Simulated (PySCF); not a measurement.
C₂H₆O₂, SMILES C(O)CO (connectivity only; charge and spin as stated), charge +1, multiplicity 2.

Geometry: PBE-D3(BJ)/def2-SVP. A frequency run showed that this geometry is not a minimum. The spin state was assumed, not searched. The values are those of a single conformer.

All values below come from ωB97X/def2-TZVP (PySCF).

The total energy is -229.92039 hartree and the α spin, highest occupied and lowest empty level is -16.80 and -2.49 eV. The β spin, highest occupied and lowest empty level comes out as -16.56 and -9.85 eV and the dipole moment about the centre of nuclear charge is 2.09 D. The mean static polarisability is 45.6 bohr³ (6.75 Å³). The polarisability, principal values comes out as 26.2, 39.0, 71.5 bohr³. The ⟨S²⟩ is 0.755 (pure state 0.75).
